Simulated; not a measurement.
The numbers below are computed, except where a source is named.
Species: Br3+. Configuration: [Ar] 3d10 4s2 4p2.

Code: a radial shooting solver on a logarithmic mesh with Libxc functionals. Model: scalar-relativistic Kohn-Sham, PBE, spin-polarised, spherical densities, finite nucleus; open shells are filled with parallel spins first; Fermi nuclear charge, rms radius 4.1629 fm.

Energy parts (hartree):
part                       energy
total                 -2603.89195
kinetic                2660.32667
electron-nucleus      -6234.43147
Hartree                1061.22874
exchange-correlation    -91.01589

Orbitals (lengths in bohr, moments of r in powers of bohr; <r^-3> diverges for s and p1/2; r(90%) holds 90 % of the orbital's charge):
orbital  occ.  eigenvalue (hartree)  <r^-3>     <r^2>       <r^4>  r(90%)
1s up       1             -490.8686       -  0.002461  0.00001561  0.0764
1s down     1             -490.8624       -  0.002461  0.00001561  0.0764
2s up       1             -65.11344       -   0.04236    0.003101   0.293
2s down     1             -65.11027       -   0.04236    0.003101   0.293
2p up       3             -57.60133    1357   0.03350    0.002249   0.270
2p down     3             -57.59563    1357   0.03350    0.002249   0.270
3s up       1             -10.16164       -    0.3495      0.1940   0.821
3s down     1             -10.15342       -    0.3491      0.1933   0.820
3p up       3              -7.78839   197.1    0.3722      0.2347   0.861
3p down     3              -7.77898   197.2    0.3715      0.2330   0.860
3d up       5              -3.86256   23.35    0.4288      0.3964   0.969
3d down     5              -3.85020   23.44    0.4243      0.3844   0.963
4s up       1              -2.03037       -     2.705       11.01    2.25
4s down     1              -1.93822       -     2.704       11.13    2.26
4p up       2              -1.50429   21.18     3.516       19.08    2.59
4p down     0              -1.41099   21.24     3.580       20.06    2.63
4d up       0              -0.79780   1.592     6.879       76.09    3.68
5s up       0              -0.72593       -     13.46       254.2    4.91
4d down     0              -0.72309   1.428     7.438       90.02    3.84

The highest occupied level is 4p up at -40.934 eV. Summed over all electrons, <r^2> = 19.93 bohr^2, which gives a Langevin (diamagnetic) susceptibility term of -15.8 x 10^-6 cm^3/mol. Spin moment in Bohr magnetons: 2.

Cost: the run behind this took 0.15 s of wall time on one thread (processor not recorded).
